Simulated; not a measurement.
Isoelectronic series with 10 electrons, all held in the configuration [Ne], which need not be the ground one along the series. Method: scalar-relativistic Kohn-Sham, PBE, spin-polarised, spherical densities, point nucleus; computed with a radial shooting solver on a logarithmic mesh with Libxc functionals. Total energies (hartree) and orbital eigenvalues (eV):

ion     E (hartree)         2p         2s
Ne       -129.01346   -13.3341   -36.4051
Ar8+     -507.99391  -395.3630  -461.2655
Fe16+   -1148.50635  -1219.904  -1336.020
Se24+   -2056.55415  -2488.915  -2670.679
Mo32+   -3241.15891  -4209.850  -4485.758
Sn40+   -4714.65934  -6393.128  -6810.635
Ce48+    -6493.3981  -9052.006  -9685.464
Dy56+    -8598.7879  -12202.67  -13164.43
W64+    -11058.9621  -15864.42  -17320.89
Pb72+   -13911.4162  -20059.88  -22255.71
Th80+   -17207.4438  -24815.33  -28111.44
Cf88+   -21020.1211  -30160.98  -35098.09
Sg96+   -25460.1041  -36131.28  -43544.60
Fl104+  -30711.4359  -42764.91  -54016.59

Timing: 14 timed runs behind this took 0.07 to 0.12 s of wall time each (median 0.08 s), on one thread (processor not recorded).
